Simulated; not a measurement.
The numbers below are computed, except where a source is named.
Initial-state core-level shifts of neutral moscovium when its valence configuration changes from [Rn] 5f14 6d10 7s2 7p3. Level of theory: Dirac Kohn-Sham, PBE, spin-unpolarised, spherical densities, point nucleus; open shells fill j = l - 1/2 first (a radial shooting solver on a logarithmic mesh with Libxc functionals). Shifts are changes of the shell-averaged eigenvalues in eV (positive: less bound).

| valence | 3s | 5s | 5d | 6s |
|---|---|---|---|---|
| 5f13.5 6d10 7s2 7p3.5 | -7.992 | -7.325 | -6.650 | -4.879 |
| 5f14 6d10 7s1 7p4 | -2.873 | -2.878 | -2.864 | -2.849 |
| 5f14 6d10 7s1.5 7p3.5 | -1.469 | -1.471 | -1.465 | -1.458 |
| 5f14 6d10 7s0.5 7p4.5 | -4.228 | -4.235 | -4.214 | -4.189 |
| 5f13 6d10 7s2 7p4 | -16.061 | -14.686 | -13.317 | -9.743 |
| 5f14 6d9 7s0.5 7p5.5 | -9.044 | -8.961 | -8.909 | -8.766 |
| 5f14 6d10 7p5 | -5.544 | -5.552 | -5.524 | -5.489 |
| 5f14 6d8 7s2 7p5 | -10.012 | -9.830 | -9.769 | -9.531 |
| 5f13.5 6d9 7s1 7p5.5 | -15.700 | -14.933 | -14.208 | -12.284 |

Time and hardware: 10 timed runs behind this took 0.22 to 0.24 s of wall time each (median 0.23 s), on one thread (processor not recorded).
